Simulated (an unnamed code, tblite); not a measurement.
Series GaH2X: gap (eV) at several levels, gas phase, relaxed structures; the unnamed code, xTB through tblite. Core potentials for I in the def2 sets, no spin–orbit coupling. The structures are stationary points that may keep the symmetry of their start.

```
             species    state             geometry  GFN1-xTB  GFN2-xTB  PBE-D4/def2-TZVP  r2SCAN-D4/def2-TZVP  PBE0-D4/def2-SVP  PBE0-D4/def2-TZVP
              GaH2Cl  singlet     PBE-D4/def2-TZVP      6.72      4.95              4.48                 5.10              6.56               6.60
               GaH2F  singlet    PBE0-D4/def2-TZVP      6.84      5.06              5.12                 5.82              7.34               7.35
   GaH2(CN) (CH2GaN)  singlet     PBE-D4/def2-TZVP      5.09      4.12              4.44                 4.99              6.53               6.54
    GaH2(OH) (GaOH3)  singlet  r2SCAN-D4/def2-TZVP      7.35      5.27              5.21                 5.86              7.38               7.38
  GaH2(CCH) (C2H3Ga)  singlet     PBE-D4/def2-TZVP      5.57      5.30              3.92                 4.41              5.90               5.91
   GaH2(NH2) (GaNH4)  singlet  r2SCAN-D4/def2-TZVP      6.20      4.72              4.59                 5.15              6.69               6.67
 GaH2(NCS) (CH2GaNS)  singlet     PBE0-D4/def2-SVP      4.01      3.78              3.04                 3.53              4.86               4.88
 GaH2(NCO) (CH2GaNO)  singlet    B3LYP-D4/def2-SVP      5.92      5.03              4.04                 4.61              6.13               6.15
      GaH2Me (CH5Ga)  singlet    PBE0-D4/def2-TZVP      6.55      5.34              4.62                 5.21              6.67               6.65
GaH2(vinyl) (C2H5Ga)  singlet   B3LYP-D4/def2-TZVP      4.28      4.05              4.18                 4.68              6.30               6.27
```

(1) Estimate the rows for GaH2Br (singlet, PBE-D4/def2-TZVP geometry); GaH2I (singlet, PBE-D4/def2-TZVP geometry); GaH2(SiH3) (GaSiH5) (singlet, B3LYP-D4/def2-TZVP geometry); GaH2(CF3) (CH2F3Ga) (singlet, r2SCAN-D4/def2-SVP geometry).

(1) 
```csv
species,state,geometry,GFN1-xTB,GFN2-xTB,PBE-D4/def2-TZVP,r2SCAN-D4/def2-TZVP,PBE0-D4/def2-SVP,PBE0-D4/def2-TZVP
GaH2Br,singlet,PBE-D4/def2-TZVP,6.19,4.85,4.10,4.68,6.07,6.12
GaH2I,singlet,PBE-D4/def2-TZVP,6.07,4.89,3.57,4.10,5.39,5.44
GaH2(SiH3) (GaSiH5),singlet,B3LYP-D4/def2-TZVP,3.81,3.91,3.63,4.12,5.51,5.49
GaH2(CF3) (CH2F3Ga),singlet,r2SCAN-D4/def2-SVP,6.22,4.82,4.16,4.76,6.37,6.43
```

Over the 14 species that have every level, the mean is 5.77 at GFN1-xTB, 4.72 at GFN2-xTB, 4.22 at PBE-D4/def2-TZVP, 4.79 at r2SCAN-D4/def2-TZVP, 6.26 at PBE0-D4/def2-SVP, 6.28 at PBE0-D4/def2-TZVP. Orbital gaps grow with the share of exact exchange and aren't one observable across functionals.

Time and hardware: wall time, on various AMD EPYC, Arm Neoverse and Intel Xeon processors. For example: PBE-D4/def2-TZVP single point in the unnamed code (39 runs, 4 to 8 atoms), 0.35 to 7 s each on 2 to 4 threads; r2SCAN-D4/def2-TZVP single point in the unnamed code (42 runs, 4 to 8 atoms), 0.85 to 10 s each on 2 to 4 threads; PBE0-D4/def2-SVP relaxation in the unnamed code (6 atoms), 5 s on 4 threads; B3LYP-D4/def2-TZVP relaxation in the unnamed code (2 runs, 7 to 8 atoms), 4.3 to 8.5 s each on 2 to 4 threads; r2SCAN-D4/def2-SVP relaxation in the unnamed code (7 atoms), 33 s on 4 threads. Each time covers all that its run computed. The hosts were shared, and the unnamed code was a development build.
